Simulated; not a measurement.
Input (PBE0/def2-TZVP):

Input:
```yaml
crystal:
  periodic: [false, false, false]
  atoms:
    - {symbol: Si, position_ang: [0.07253598, -0.53002371, 0.04682337]}
    - {symbol: O, position_ang: [-0.21538063, 1.00680148, -0.08995320]}
    - {symbol: H, position_ang: [-1.13206193, -1.35482793, 0.10253438]}
    - {symbol: H, position_ang: [1.44688769, -1.03755037, 0.10864936]}
    - {symbol: H, position_ang: [0.39271559, 1.75829848, -0.14708533]}
basis:
  gaussian:
    orbitals: def2-TZVP
hamiltonian:
  xc: {name: PBE0}
total_charge: 1
relax: {f_tol: 0.003, max_steps: 100}
```

Output:

```
Functional definition: PBE0
integrals: 0.02 GiB planned
551 factors; their error is unknown
mean field: 0.19 GiB planned
mean field evaluation 1: about -9947.2962 eV, gradient 9.5e1 eV
mean field evaluation 2: about -9882.7108 eV, gradient 1.7e2 eV
mean field evaluation 4: about -9961.1782 eV, gradient 4.6e0 eV
mean field evaluation 8: about -9961.2128 eV, gradient 3.3e-2 eV
mean field evaluation 16: about -9961.2499 eV, gradient 2.6e-5 eV
mean field -9961.24993457 eV, -366.0691831177 hartree, gradient 2.6e-5 eV, S^2 0.000000; 0 other end points of the search recorded, 0 dependent functions left out
the calculation of the forces begins
reference -9961.24995886 eV, -366.0691840104 hartree; 12, 12 occupied and 74, 74 virtual orbitals, 551 factors
relax step   1: F+E_penalty+E_count = -9961.24993457 eV  Δ(F+E_penalty+E_count) = +0.000e0 eV  max|allowed force component| = 2.802e-1 eV/Å  Δτ_max = 0.0000 Å  (26 SCF iters, accepted)
these checks for a lower state are left out or cut short: starts, cluster_reference, orbital_swaps, neighbouring_geometries, increment
integrals: 0.02 GiB planned
551 factors; their error is unknown
mean field: 0.19 GiB planned
mean field -9961.25090412 eV, -366.0692187479 hartree, gradient 7.9e-6 eV, S^2 0.000000; 0 other end points of the search recorded, 0 dependent functions left out
the calculation of the forces begins
reference -9961.25092841 eV, -366.0692196408 hartree; 12, 12 occupied and 74, 74 virtual orbitals, 551 factors
relax step   2: F+E_penalty+E_count = -9961.25090412 eV  Δ(F+E_penalty+E_count) = -9.695e-4 eV  max|allowed force component| = 1.197e-1 eV/Å  Δτ_max = 0.0039 Å  (30 SCF iters, accepted)
these checks for a lower state are left out or cut short: starts, cluster_reference, orbital_swaps, neighbouring_geometries, increment
integrals: 0.02 GiB planned
551 factors; their error is unknown
mean field: 0.19 GiB planned
mean field evaluation 32: about -9961.2511 eV, gradient 7.9e-6 eV
mean field -9961.25108067 eV, -366.0692252363 hartree, gradient 7.9e-6 eV, S^2 0.000000; 0 other end points of the search recorded, 0 dependent functions left out
the calculation of the forces begins
reference -9961.25110497 eV, -366.0692261292 hartree; 12, 12 occupied and 74, 74 virtual orbitals, 551 factors
relax step   3: F+E_penalty+E_count = -9961.25108067 eV  Δ(F+E_penalty+E_count) = -1.766e-4 eV  max|allowed force component| = 1.721e-2 eV/Å  Δτ_max = 0.0026 Å  (30 SCF iters, accepted)
these checks for a lower state are left out or cut short: starts, cluster_reference, orbital_swaps, neighbouring_geometries, increment
integrals: 0.02 GiB planned
551 factors; their error is unknown
mean field: 0.19 GiB planned
mean field -9961.25110939 eV, -366.0692262914 hartree, gradient 7.9e-6 eV, S^2 0.000000; 0 other end points of the search recorded, 0 dependent functions left out
the calculation of the forces begins
reference -9961.25113368 eV, -366.0692271842 hartree; 12, 12 occupied and 74, 74 virtual orbitals, 551 factors
relax step   4: F+E_penalty+E_count = -9961.25110939 eV  Δ(F+E_penalty+E_count) = -2.871e-5 eV  max|allowed force component| = 1.747e-2 eV/Å  Δτ_max = 0.0039 Å  (30 SCF iters, accepted)
these checks for a lower state are left out or cut short: starts, cluster_reference, orbital_swaps, neighbouring_geometries, increment
integrals: 0.02 GiB planned
551 factors; their error is unknown
mean field: 0.19 GiB planned
mean field -9961.25112404 eV, -366.0692268298 hartree, gradient 7.9e-6 eV, S^2 0.000000; 0 other end points of the search recorded, 0 dependent functions left out
the calculation of the forces begins
reference -9961.25114833 eV, -366.0692277226 hartree; 12, 12 occupied and 74, 74 virtual orbitals, 551 factors
relax step   5: F+E_penalty+E_count = -9961.25112404 eV  Δ(F+E_penalty+E_count) = -1.465e-5 eV  max|allowed force component| = 1.041e-2 eV/Å  Δτ_max = 0.0025 Å  (29 SCF iters, accepted)
these checks for a lower state are left out or cut short: starts, cluster_reference, orbital_swaps, neighbouring_geometries, increment
integrals: 0.02 GiB planned
551 factors; their error is unknown
mean field: 0.19 GiB planned
mean field -9961.25113289 eV, -366.0692271553 hartree, gradient 2.4e-5 eV, S^2 0.000000; 0 other end points of the search recorded, 0 dependent functions left out
the calculation of the forces begins
reference -9961.25115719 eV, -366.0692280481 hartree; 12, 12 occupied and 74, 74 virtual orbitals, 551 factors
relax step   6: F+E_penalty+E_count = -9961.25113289 eV  Δ(F+E_penalty+E_count) = -8.858e-6 eV  max|allowed force component| = 6.189e-4 eV/Å  Δτ_max = 0.0009 Å  (19 SCF iters, accepted)
integrals: 0.02 GiB planned
551 factors; their error is unknown
mean field: 0.19 GiB planned
mean field evaluation 64: about -9961.2156 eV, gradient 1.1e-1 eV
mean field -9961.25113289 eV, -366.0692271553 hartree, gradient 2.3e-5 eV, S^2 0.000000; 1 other end points of the search recorded, 0 dependent functions left out
the calculation of the forces begins
reference -9961.25115719 eV, -366.0692280481 hartree; 12, 12 occupied and 74, 74 virtual orbitals, 551 factors
Total energy: -9961.25115719 eV, -366.0692280481 hartree
Atom 0 at     0.071211    -0.526158     0.046471 Å, force    -0.000263     0.000573    -0.000053 eV/Å
Atom 1 at    -0.218637     1.006682    -0.089985 Å, force    -0.000200    -0.000254     0.000019 eV/Å
Atom 2 at    -1.136171    -1.355152     0.102509 Å, force    -0.000128    -0.000619     0.000052 eV/Å
Atom 3 at     1.451410    -1.031640     0.108197 Å, force     0.000195    -0.000302     0.000029 eV/Å
Atom 4 at     0.396884     1.748966    -0.146223 Å, force     0.000396     0.000602    -0.000047 eV/Å
Dipole moment:     0.326782    -0.260044     0.026764 e Å
```
